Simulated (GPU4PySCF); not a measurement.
Al2(mu-OH)2(OMe)4 (C4H14Al2O6), SMILES [OH][Al]([O]C)[O]C.C[O][Al]([OH])[O]C (of the two monomers; the molecule is their bridged dimer), neutral, multiplicity 1.

Coordinates come from a ωB97X-D3(BJ)/def2-TZVP optimisation. The isomer is the one that the SMILES or the coordinates give; other isomers of the formula were not compared. Other conformers were not sampled.

Calculation: CAM-B3LYP/def2-TZVPD run with GPU4PySCF.

Computed frontier levels, gap, dipole moment and polarisability:
```yaml
highest_occupied_level: -9.05 eV
lowest_empty_level: 0.00 eV
orbital_gap: 9.04 eV
dipole_moment: 0.02 D
quadrupole, principal values (traceless, Buckingham form, about the centre of nuclear charge): -12.08, -2.56, 14.64 D·Å
mean_static_polarisability: 113.9 bohr³ (16.88 Å³)
polarisability_principal_values: 97.0, 117.5, 127.3 bohr³
```
